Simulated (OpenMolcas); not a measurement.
# Tm IV: CASPT2 settings compared

```yaml
Program: OpenMolcas 26.06
Basis: ANO-RCC-VTZP [8s7p5d3f2g1h]
Scalar_Hamiltonian: X2C, point nucleus
Active_space: 12 electrons in 7 orbitals (4f)
State_averaging: 2S+1 = 3 even, 21 roots (18 in the spin-orbit step); 2S+1 = 1 even, 9 roots kept (CI in the orbitals of an earlier block)
Spin-orbit_coupling: state interaction with AMFI integrals over the reference wave functions, term energies averaged over their components
```

Methods on the same reference wave functions:
A. CASSCF
B. SS-CASPT2, IPEA 0.2 Eh, real shift 0.5 Eh (closed shells correlated: 5s 5p)
C. SS-CASPT2, IPEA 0.4 Eh, imaginary shift 0.2 Eh (closed shells correlated: 5s 5p)
D. SS-CASPT2, IPEA 0.1 Eh, imaginary shift 0.25 Eh (closed shells correlated: 4d 5s 5p)

Energies in cm⁻¹ above 4f¹² ³H₆, the measured ground level; measured values from the list in Tchang-Brillet, Wyart, Meftah and Ait Mammar, Atoms 6, 52 (2018).

| Level | A | B | C | D | Measured |
| --- | --- | --- | --- | --- | --- |
| 4f¹² ³H₆ | 0.0 | 0.0 | 0.0 | 0.0 | 0.0 |
| 4f¹² ³F₄ [53 %] | 6552 | 5490 | 5540 | 5220 |  |
| 4f¹² ³H₅ | 8042 | 8040 | 8040 | 8040 | 8217 |
| 4f¹² ³H₄ [59 %] | 13039 | 12490 | 12510 | 12400 | 12547 |
| 4f¹² ³F₃ | 16060 | 14210 | 14310 | 13760 | 14410 |
| 4f¹² ³F₂ | 20081 | 18230 | 18330 | 17780 | 15090 |
| 4f¹² ¹G₄ [58 %] | 21680 | 21530 | 21500 | 21550 | 21174 |

Deviations, from unrounded energies. A percentage is the sum of absolute deviations over the sum of measured energies, with the sign that they share, or ± where signs differ.

```tsv
Against measurement	Levels	A	B	C	D
mean absolute deviation (cm-1)	5	1600	790	780	810
fine structure of the ground term (%)	2	±3.2	-1.1	-1.0	-1.6
other terms of the ground configuration (%)	3	+14.1	±7.3	±7.2	±7.3
```

B, C, D lie about equally close to measurement and A furthest from it. The largest miss of C in the table is 4f¹² ³F₂, by +3200 cm-1. The ranking rests on the paired levels alone, and a cruder setting can come out closer through cancelling errors.

Among B to D the level of the table that moves most is 4f¹² ³F₃, by 550 cm-1 (lowest in D, highest in C).

The mean deviations of B to D differ by less than CASPT2's widest spread within a term (1000 cm-1), so their order carries little weight.

From A to B the spin-free energies of the other terms of 4f¹² shown, above ³H, scale by factors of 0.77 to 1.01.

The lowest spin-free term lies below A's lowest term by 1.038 hartree in B, 1.039 hartree in C, 1.525 hartree in D.

A closer look at one computed level and its measured partner. Energies are in cm⁻¹, with the miss, computed minus measured, in parentheses; the term weight is the lowest over the columns.

| Level | Measured | A | B | C | D | Term weight % | Paired by | Pair |
| --- | --- | --- | --- | --- | --- | --- | --- | --- |
| 4f¹² ³F₂ | 15090 | 20081 (+4991) | 18230 (+3140) | 18330 (+3240) | 17780 (+2690) | 100 | name (listed term from a fit) | firm |

"Name" means that the configuration has one term of that name, and list and calculation one level of it with that J. This measured value was read from a digital text, not a scan. The spin-orbit step lacks a higher ¹D term of 4f¹², which would mix with 4f¹² ³F₂ and lower it. The pairing is firm, so the calculation misses by this amount.

Term energies are means over components that CASPT2 splits; among the terms shown or strongly mixed into the levels shown the widest spread is 1000 cm-1 (4f¹² ¹G, D). Some high roots are left out of the spin-orbit mixing, which shifts the levels that they would mix with. Terms from blocks run as CI alone lack orbitals of their own. Some firmly paired levels miss their measured energy by over 15 % even with CASPT2 (concerns B, C, D). Computed and measured levels are paired by configuration, term and J, however far they differ. A level stays unpaired where the measured list used here lacks it, where its name finds no single partner or where under 55 % of it is one term. A level without a partner can miss by more than the paired ones, and the real levels can be mixed otherwise than the computed ones. Only configurations of the active space appear.

The term weight is that of the spin-free term in the level, not the purity of its configuration. A share in square brackets marks a mixed level and gives the weight of the term that names it, the lowest over the columns.

Cost: 4 timed runs behind this needed 11 to 24 s of wall time each, on one thread of AMD EPYC 9R14 (Zen 4). Launch command: `OMP_NUM_THREADS=1 MOLCAS_MEM=2252 MOLCAS_PROJECT=a pymolcas a.inp > a.log`. The hosts were shared, so the times are rough.
